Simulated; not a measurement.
Calculated with an electronic-structure code (gas phase, PBE0-D4/def2-TZVP geometries, no zero-point term in ΔE). CCSD(T)/CBS is the MP2 limit (def2-TZVPP, def2-QZVPP) plus CCSD(T) − MP2 in def2-TZVPP, frozen cores. This one scheme is used for every species. Functionals use def2-TZVPP. B3LYP here is the variant with VWN-RPA as its local correlation; programs differ in this. Each species was taken in one conformer, which may not be the lowest.

Reaction (hydrogenolysis of the Si–F bond): `CN([SiH2]O)[SiH2]F` + H₂ → `CN([SiH3])[SiH2]O` + H–F

Task: Is it downhill or uphill in electronic energy at CCSD(T)/CBS, and by how much? (Best estimate.)

Result: The calculation gave: Uphill: ΔE = +136.6 kJ/mol.

Task: What do these levels give: PBE-D4, r2SCAN-D4, PBE0-D4, B3LYP-D4, ωB97X-V, r2SCAN, PBE0, B3LYP, HF/def2-TZVPP, SCS-MP2/def2-TZVPP, HF/CBS(def2), MP2/CBS(def2)? (Estimate.)

Result: the program gave: PBE-D4 130.3, r2SCAN-D4 143.6, PBE0-D4 129.0, B3LYP-D4 139.0, ωB97X-V 138.0, r2SCAN 143.3, PBE0 128.0, B3LYP 137.3, HF/def2-TZVPP 136.9, SCS-MP2/def2-TZVPP 139.0, HF/CBS(def2) 139.0, MP2/CBS(def2) 141.1 kJ/mol.

Largest T1 diagnostic among the species: 0.012.

Wall times of runs on species here (2 to 14 atoms): CCSD(T)/def2-QZVPP single point (2 runs), 0.15 to 0.75 s each on 2 threads; PBE0-D4/def2-TZVP relaxation (4 runs), 0.15 s to 1.9 min each on 2 threads, plus one NVIDIA H100 GPU for 2 of the runs. The processor was AMD EPYC 7R13 (where recorded). Some hosts and some GPUs were shared, and the program was a development build.
